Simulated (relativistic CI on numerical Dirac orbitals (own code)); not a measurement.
**Sg XV: sensitivity of the levels to the model**

Base calculation: Dirac-Coulomb-Breit CI, orbitals from a KLI potential per configuration, QED by a radiative potential, unscaled Slater integrals.

Configuration list (outside the closed core [Xe] 4f14 5d10 6p6): 5f6 6s2, 5f8, 5f7 6s, 5f5 6s2 7s, 5f4 6s2 7s2, 5f5 6s2 8s, 5f6 7s2. Levels of other configurations are missing.

Variants: (1) configuration mixing switched off. Shifts of the energy above 5f6 6s2 5D_0, in cm⁻¹, for the lowest level and the first level of each name with at least 55 % of one term (blank where a level changes its place among those of its configuration and J or its character, or is not in the variant):

```json
{"Level": "5f6 6s2 5D_0", "Base": "0.0", "Δ(1)": "0.0"}
{"Level": "5f6 6s2 7F_2", "Base": "36862.3", "Δ(1)": "-79.0"}
{"Level": "5f6 6s2 7F_3", "Base": "46263.4", "Δ(1)": "-83.3"}
{"Level": "5f6 6s2 7F_0", "Base": "55128.0", "Δ(1)": "-58.8"}
{"Level": "5f6 6s2 3O_11", "Base": "126557.1", "Δ(1)": "-141.7"}
```

At this charge energies of transitions that change n are usually good to better than 1 %, and those within a shell (Δn = 0) to a few per cent. Terms inside the open d or f shell come out 10 to 20 % too wide with unscaled integrals. Levels and lines within the n = 5 or 6 shells can be off by up to 10 % or somewhat more, and those that change n by about 2 %, since core polarisation is missing.

Ionisation energy from the two ground configurations alone: base 312.003 eV. The NIST ASD value (theoretical) is 306 eV.

LS names give the leading component of a level, which can be under half, so a name can repeat, a term be missing and a line seem to break the LS rules.

Timing: two timed runs behind this took 1.6 s of wall time each, on one thread (processor not recorded).
